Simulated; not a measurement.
Geometry (Å), basis def2-TZVPD:
```xyz
6

Br     0.42878     0.09206     0.55727
H     -0.38461     1.11982     1.13865
O     -1.38649    -0.34872    -1.87153
H     -1.80168    -1.23196    -1.90147
H     -0.97347    -0.11131    -2.72385
H     -0.75555    -0.20887    -1.04554
```

Output of a run of the program:

```
Functional definition: BHLYP
integrals: 0.05 GiB planned
907 factors; their error is unknown
mean field: 0.45 GiB planned
mean field evaluation 1: about -72143.2879 eV, gradient 6.5e1 eV
mean field evaluation 2: about -72142.5806 eV, gradient 6.7e1 eV
mean field evaluation 4: about -72149.4886 eV, gradient 1.9e0 eV
mean field evaluation 8: about -72149.4934 eV, gradient 4.1e-2 eV
mean field evaluation 16: about -72150.1437 eV, gradient 6.2e-5 eV
mean field -72150.14374934 eV, -2651.4688776642 hartree, gradient 6.2e-5 eV, S^2 0.000000; 0 other end points of the search recorded, 0 dependent functions left out
the calculation of the forces begins
reference -72150.14389827 eV, -2651.4688831373 hartree; 23, 23 occupied and 110, 110 virtual orbitals, 907 factors
Total energy: -72150.14389827 eV, -2651.4688831373 hartree
Atom 0 at     0.428779     0.092059     0.557269 Å, force    -0.173899     0.232755     0.142044 eV/Å
Atom 1 at    -0.384608     1.119823     1.138646 Å, force     0.185526    -0.218073    -0.110326 eV/Å
Atom 2 at    -1.386494    -0.348716    -1.871527 Å, force     0.323317    -0.211363     0.037586 eV/Å
Atom 3 at    -1.801683    -1.231962    -1.901471 Å, force     0.223154     0.435602     0.010593 eV/Å
Atom 4 at    -0.973471    -0.111309    -2.723848 Å, force    -0.197115    -0.133063     0.427901 eV/Å
Atom 5 at    -0.755555    -0.208869    -1.045541 Å, force    -0.360983    -0.105858    -0.507798 eV/Å
Dipole moment:    -0.885748    -0.298584    -1.298912 e Å
```

**Question.** Write an input that produces this run.

**Answer.** This is not unique; one that fits is 
Input:
```yaml
crystal:
  periodic: [false, false, false]
  atoms:
    - {symbol: Br, position_ang: [0.42877912, 0.09205850, 0.55726937]}
    - {symbol: H, position_ang: [-0.38460798, 1.11982315, 1.13864595]}
    - {symbol: O, position_ang: [-1.38649416, -0.34871627, -1.87152684]}
    - {symbol: H, position_ang: [-1.80168252, -1.23196210, -1.90147051]}
    - {symbol: H, position_ang: [-0.97347071, -0.11130908, -2.72384759]}
    - {symbol: H, position_ang: [-0.75555457, -0.20886916, -1.04554114]}
basis:
  gaussian:
    orbitals: def2-TZVPD
hamiltonian:
  xc: {name: BHLYP}
total_charge: 1
output: {forces: true}
```
